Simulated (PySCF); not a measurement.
Two-component Hartree-Fock for Rn(77+) (radon, charge +77)

Start: [He] 2s2 2p5; 2p1/2 filled at m_j = -1/2, +1/2; 2p3/2 filled at m_j = -1/2, +1/2, +3/2. Calculated with PySCF 2.14 in an uncontracted even-tempered set (16 s from 69 bohr⁻², ratio 2.4; 13 p from 90 bohr⁻², ratio 2.4; 5 d from 300 bohr⁻², ratio 2.6; 4 f from 460 bohr⁻², ratio 2.6): generalised Hartree-Fock with the X2C-1e Hamiltonian and a Gaussian nucleus; one run each with spin-orbit coupling (SO) switched off, then screened by Boettger's factors.

| spinor shell | electrons | ε, spin-free (eV) | ε, screened SO (eV) | weight of nominal j (screened SO) | rms radius, screened SO (bohr) |
| --- | --- | --- | --- | --- | --- |
| 1s1/2 | 2 | -107110.5 | -107048.4 | 1.000 | 0.0169 |
| 2s1/2 | 2 | -25632.7 | -25615.3 | 1.000 | 0.0669 |
| 2p1/2 | 2 | -22985.3 | -25068.6 | 1.000 | 0.0562 |
| 2p3/2 | 3 | -22985.3 | -22202.9 | 1.000 | 0.0644 |

```
   quantity     spin-free   screened SO
E (hartree)  -14658.29089  -14727.67340
        M_J           3/2           3/2
       ⟨J²⟩         3.750         3.750
       ⟨L²⟩         2.000         2.051
       ⟨S²⟩         0.750         0.801
```

Each row is a mean over spinors that exchange with the open shell spreads, by up to 78.727 eV (2s1/2).

Breit and QED terms are absent; they matter most for the inner s and p1/2 levels.

Densities and radii are taken from the X2C orbitals without a picture-change correction, which distorts them close to the nucleus.

Without spin-orbit coupling the j labels of p, d and f shells carry no meaning; the spin-free column gives the mean over the occupied spinors of each nl shell.
